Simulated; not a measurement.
Reactions of CH₅NSSi, SMILES `C=N[SiH2]S`.

Computed with an electronic-structure code on PBE0-D4/def2-TZVP structures; ΔE is electronic, products minus reactants. CCSD(T)/CBS adds triple-zeta CCSD(T) − MP2 to the extrapolated MP2 energy (def2 sets, frozen cores). This one scheme is used for every species. Functionals use def2-TZVPP. def2 core potentials past Kr. For Br, In, Te outer-core shells are correlated without core-valence functions, which leaves a few kJ/mol of doubt a bond. Scalar relativity is left out up to krypton. Each species was taken in one conformer, which may not be the lowest. Close contacts that the SMILES don't draw, and that count in the energies: S···B 2.17 Å in `BC=S`.

```
                                                       reaction  B2PLYP (kJ/mol)  MP2/CBS(def2) (kJ/mol)  CCSD/CBS(def2) (kJ/mol)  HF/CBS(def2) (kJ/mol)  CCSD(T)/CBS(def2) (kJ/mol)
                    `C=N[SiH2]S` + CH₃NH₂ → `C=N[SiH2]NC` + H₂S                1                       3                        0                     -3                           1
  `C=N[SiH2]S` + `O[Si](O)(O)S` → `C=N[SiH](S)S` + `O[SiH](O)O`                1                      -3                        1                      6                           0
                   `C=N[SiH2]S` + H₂Te → `S[SiH2][TeH]` + `C=N`              -15                     -27                      -22                     -7                         -24
      `C=N[SiH2]S` + `Brc1ccccc1` → `C=N[SiH2]Br` + `Sc1ccccc1`              -41                     -44                      -44                    -49                         -43
                    `C=N[SiH2]S` + `BCS` → `SC[SiH2]S` + `BN=C`              -83                     -81                      -76                    -51                         -81
`C=N[SiH2]S` + `C[N](C)[InH2]` → `CN(C)[SiH2]S` + `C=[N][InH2]`                8                      10                        8                     -2                           9
                  `C=N[SiH2]S` + `BC=S` → `B[SiH2]N=C` + `S=CS`              115                     128                      118                    102                         121
   `C=N[SiH2]S` + `[AlH2][SiH3]` → `C=N[SiH2][AlH][SiH3]` + H₂S               60                      68                       59                     70                          58
                `C=N[SiH2]S` + `B1CN1` → `C=N[SiH2]N1BC1` + H₂S              -21                     -20                      -22                    -30                         -21
`C=N[SiH2]S` + `C[O][AlH][CH2]F` → `C[O][AlH][SiH2]S` + `C=NCF`               37                      43                       36                     45                          33
```

Largest T1 diagnostic: 0.021, for `BC=S`.

Wall-clock times of runs on species here (3 to 14 atoms): PBE0-D4/def2-TZVPP single point (29 runs), 0.25 to 5.5 s each on 2 to 4 threads, plus one NVIDIA H100 GPU for 2 of the runs; PBE0-D4/def2-TZVP relaxation (29 runs), 0.6 s to 4 min each on 2 to 4 threads, plus one NVIDIA H100 GPU for 2 of the runs; CCSD(T)/def2-TZVPP single point (29 runs), 0.3 s to 14 min each on 2 to 4 threads, plus one NVIDIA H100 GPU for 2 of the runs; PBE0-D4/def2-TZVP vibrational analysis (24 runs), 1.5 s to 3.9 min each on 2 to 4 threads, plus one NVIDIA H100 GPU for 2 of the runs. They ran on various AMD EPYC, Arm Neoverse and Intel Xeon processors (where recorded). Some hosts and some GPUs were shared, so the times are rough. The program was a development build.
